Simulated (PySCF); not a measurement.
**CmMg: energy against distance**

Set-up: Cm ANO-RCC-VDZP, Mg ANO-RCC-VDZP; spin-free X2C with a Gaussian nucleus (PySCF 2.14). Energies in eV from Cm (5f7 6d1 7s2) + Mg in their ground configurations at the same level. State: nonet, about 7.0 electrons in the 5f shell (Mulliken).

All columns are PBE0. A positive dipole means Cm(−)Mg(+).

```tsv
R (Å)	E (eV)	μ (D)	Mulliken charge on Cm (basis-dependent)	HOMO (eV)	LUMO (eV)	Mayer bond order	⟨S²⟩
3.078	-0.082	-0.67	0.01	-3.84	-2.02	1.12	20.07
3.221	-0.174	-0.68	0.02	-3.75	-1.90	1.00	20.05
3.364	-0.221	-0.67	0.03	-3.67	-1.80	0.89	20.04
3.472	-0.236	-0.66	0.03	-3.62	-1.72	0.80	20.04
3.579	-0.238	-0.64	0.03	-3.58	-1.65	0.72	20.04
3.686	-0.233	-0.61	0.03	-3.55	-1.59	0.65	20.04
3.829	-0.218	-0.56	0.03	-3.51	-1.52	0.55	20.04
4.008	-0.193	-0.49	0.02	-3.47	-1.45	0.45	20.04
4.223	-0.160	-0.41	0.02	-3.44	-1.41	0.34	20.04
4.510	-0.118	-0.31	0.02	-3.41	-1.35	0.23	20.04
```

A fit through these points gives, at Re = 3.556 Å, μ = -0.64 D and dμ/dR = 0.238 D/Å; the reduced mass is 21.86 u.

**Question.** How strong is the fundamental in the double-harmonic approximation, I = 42.26·(dμ/dR)²/μred km/mol?

**Answer.** I = 42.26·(0.238)²/21.86 = 0.110 km/mol at PBE0.

The bond is weak. Basis-set superposition, not corrected here, can be much of De in a small basis, most of all at correlated wavefunction levels. Functionals without a dispersion term scatter widely for such bonds, and LDA overbinds them. These are scalar-relativistic numbers at best; spin–orbit coupling would shift them, the dissociation energy most. The state is the lowest single determinant that the PBE0 search found; with open d or f shells the true ground state can be another one.
